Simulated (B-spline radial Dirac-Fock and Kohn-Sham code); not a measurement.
**Scattering functions of Cf⁸⁹⁺**

System: californium as Cf⁸⁹⁺, configuration [He] 2s2 2p5.

Input file task.json (cfg lists n, l and occupation; rrms is the nuclear radius in fm):

```json
{"items": [{
  "Z": 98,
  "q": 89,
  "cfg": [[1, 0, 2], [2, 0, 2], [2, 1, 5]],
  "A": 251,
  "rrms": 5.8435,
  "do": ["scatter"],
  "s": [0.0, 0.05, 0.1, 0.15, 0.2, 0.25, 0.3, 0.35, 0.4, 0.45, 0.5, 0.6, 0.7, 0.8, 0.9, 1.0, 1.1, 1.2, 1.4, 1.6, 1.8, 2.0, 2.5, 3.0, 3.5, 4.0, 5.0, 6.0],
  "pz": [0, 0.1, 0.2, 0.3, 0.4, 0.5, 0.6, 0.8, 1.0, 1.2, 1.4, 1.6, 1.8, 2.0, 2.5, 3.0, 4.0, 5.0, 7.0, 10.0, 15.0, 20.0, 30.0, 40.0, 60.0, 100.0],
  "hv_scatter": [1000, 2000, 5000, 10000, 17479.3, 30000, 200000, 500000]
}]}
```

Launch: `python xray_run.py task.json out`

Calculated with a radial atomic solver, using relativistic Hartree-Fock (Dirac-Fock) wave functions, averaged over the configuration. f₀ is the Fourier transform of the spherical electron density, S the Waller-Hartree incoherent function, and s = sin θ/λ.

```
s (Å⁻¹)     f₀      S
      0  9.000  0.000
   0.05  9.000  0.000
    0.1  8.998  0.002
   0.15  8.997  0.004
    0.2  8.994  0.007
   0.25  8.991  0.012
    0.3  8.986  0.017
   0.35  8.982  0.023
    0.4  8.976  0.030
   0.45  8.970  0.038
    0.5  8.962  0.047
    0.6  8.946  0.067
    0.7  8.927  0.091
    0.8  8.904  0.118
    0.9  8.879  0.149
      1  8.851  0.184
    1.1  8.820  0.222
    1.2  8.787  0.263
    1.4  8.712  0.355
    1.6  8.626  0.459
    1.8  8.530  0.574
      2  8.426  0.700
    2.5  8.126  1.055
      3  7.780  1.456
    3.5  7.400  1.888
      4  6.995  2.336
      5  6.151  3.233
      6  5.320  4.072
```

f₀ starts at the number of electrons, 9. The sum of ⟨r²⟩ over the electrons is 0.02044 bohr².
